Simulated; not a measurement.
Reactions of C₂H₇NSi, SMILES `C=CN[SiH3]`.

Isolated molecules relaxed with PBE0-D4/def2-TZVP; ΔE leaves out vibrations. CCSD(T)/CBS adds triple-zeta CCSD(T) − MP2 to the extrapolated MP2 energy (def2 sets, frozen cores). This one scheme is used for every species. DFT in def2-TZVPP. B3LYP here is the variant with VWN-RPA as its local correlation; programs differ in this. For Se outer-core shells are correlated without core-valence functions, which leaves a few kJ/mol of doubt a bond. Scalar relativity is left out up to krypton. Each species was taken in one conformer, which may not be the lowest. Close contacts that the SMILES don't draw, and that count in the energies: Al···F 2.01 Å in `FC[Se][AlH2]`.

```
                                                           reaction  B3LYP-D4 (eV)
                                        `C=CN[SiH3]` → `C[SiH2]C=N`           0.38
    `C=CN[SiH3]` + `[SiH3]N[SiH3]` → `C=C[SiH2]N[SiH3]` + `N[SiH3]`          -0.38
      `C=CN[SiH3]` + `C=[CH][AlH2]` → `C=CN[SiH2][AlH2]` + ethylene          -0.41
      `C=CN[SiH3]` + `C[CH2][Zn][Cl]` → `[SiH3][Zn][Cl]` + `C=CNCC`           0.48
     `C=CN[SiH3]` + `C[Si](O)(S)Cl` → `C=CN[SiH2]Cl` + `C[SiH](O)S`           0.02
      `C=CN[SiH3]` + `FC[Se][AlH2]` → `[AlH2][Se][SiH3]` + `C=CNCF`          -0.38
                                      `C=CN[SiH3]` → `C=C(N)[SiH3]`           0.55
                    `C=CN[SiH3]` + `CCOCN` → `NCO[SiH3]` + `C=CNCC`          -0.48
`C=CN[SiH3]` + `BN[SiH2][SiH3]` → `BN(C=C)[SiH2][SiH3]` + `N[SiH3]`           0.08
           `C=CN[SiH3]` + `C[SiH](F)S` → `C=CN[SiH2]S` + `C[SiH2]F`           0.00
```

(1) Give the CCSD(T)/CBS values in the same order. (An estimate is asked.)

Largest T1 diagnostic: 0.016, for `C=CN[SiH2][AlH2]`.

## Answers

(1) Computed: 0.32, -0.49, -0.43, 0.54, 0.00, -0.34, 0.55, -0.47, 0.02, -0.01 eV.

Wall-clock times of runs on species here (6 to 16 atoms): PBE0-D4/def2-TZVPP single point (25 runs), 0.5 to 12 s each on 2 to 4 threads, plus one NVIDIA H100 GPU for 2 of the runs; PBE0-D4/def2-TZVP vibrational analysis (19 runs), 12 s to 3.3 min each on 2 to 4 threads, plus one NVIDIA H100 GPU for 2 of the runs. They ran on various AMD EPYC and Arm Neoverse processors (where recorded). Some hosts and some GPUs were shared, and the program was a development build.
